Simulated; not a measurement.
Program: an electronic-structure code. Geometries: PBE0-D4/def2-TZVP. ΔE: electronic, gas phase. CBS: MP2 limit from def2 TZ/QZ plus the TZ coupled-cluster correction, frozen cores. This one scheme is used for every species. DFT in def2-TZVPP. B3LYP here is the variant with VWN-RPA as its local correlation; programs differ in this. For Ge outer-core shells are correlated without core-valence functions, which leaves a few kJ/mol of doubt a bond. Scalar relativity is left out up to krypton. One conformer a species, not always the lowest.

Consider the ligand exchange at a Ge–C bond: `[CH3][GeH2][C]#CF` + `OC=S` → `[CH3][GeH2][O]C=S` + `C#CF`.

`[CH3][GeH2][C]#CF`:

Cartesian coordinates in Å:
```
C 1.093 -1.163 -0.421
Ge -0.718 -0.505 -0.137
C -0.640 1.301 0.449
C -0.573 2.443 0.819
F -0.506 3.650 1.210
H 1.068 -2.200 -0.758
H 1.660 -1.106 0.508
H 1.594 -0.558 -1.177
H -1.536 -0.542 -1.438
H -1.444 -1.320 0.946
```

`OC=S`:

```xyz
5

O     0.267   -0.748   -0.619
C     0.062    0.270    0.215
S     1.241    1.149    0.859
H    -0.577   -1.133   -0.884
H    -0.993    0.462    0.429
```

`[CH3][GeH2][O]C=S`:

Z-matrix (Å, degrees):
```
C
Ge 1 1.932
H 1 1.091 2 110.2
H 1 1.090 2 110.0 3 120.3
H 1 1.090 2 109.6 3 -119.8
O 2 1.826 1 104.7 3 176.5
H 2 1.534 1 113.9 3 62.4
H 2 1.539 1 114.6 3 -68.1
C 6 1.315 2 123.2 1 130.9
S 9 1.615 6 124.6 2 179.4
H 9 1.098 6 114.6 2 -0.9
```

`C#CF`:

```xyz
4

C    -0.285   -0.266    0.518
C     0.240    0.223   -0.435
F     0.799    0.744   -1.449
H    -0.753   -0.702    1.366
```

```
             level  ΔE (kcal/mol)
            PBE-D4           -2.3
          B3LYP-D4           -4.3
           ωB97M-V           -2.9
             B3LYP           -3.6
   CCSD/def2-TZVPP           -2.4
     HF/def2-QZVPP           -4.7
SCS-MP2/def2-QZVPP           -3.1
     MP2/CBS(def2)           -2.8
```

Q: What does CCSD(T)/CBS give? (Estimate.)

A: Computed: -3.0 kcal/mol. The listed levels differ from it by 0.7, -1.3, 0.1, -0.6, 0.6, -1.7, -0.1, 0.2 kcal/mol.

Largest T1 diagnostic among the species: 0.018.

In def2-TZVPP, CCSD(T) changes the Hartree–Fock value by +2.0 kcal/mol (the triples alone add +0.1 kcal/mol) and MP2 changes it by +2.2 kcal/mol.

CCSD(T)/CBS has its own doubt, a few kJ/mol and more with outer-core shells, so smaller differences from it don't rank the levels.

Wall times of runs on species here (4 to 11 atoms): PBE-D4/def2-TZVPP single point (4 runs), 1.2 to 2.5 s each; PBE0-D4/def2-TZVPP single point (4 runs), 1.3 to 6.5 s each; wB97M-V/def2-TZVPP single point (4 runs), 4.5 to 12 s each; PBE0-D4/def2-TZVP relaxation (4 runs), 7 to 89 s each; PBE0-D4/def2-TZVP vibrational analysis (3 runs), 20 to 80 s each; CCSD(T)/def2-TZVPP single point (4 runs), 5 s to 4.4 min each. They ran on 2 to 4 threads of various AMD EPYC, Arm Neoverse and Intel Xeon processors. The hosts were shared, and the program was a development build.
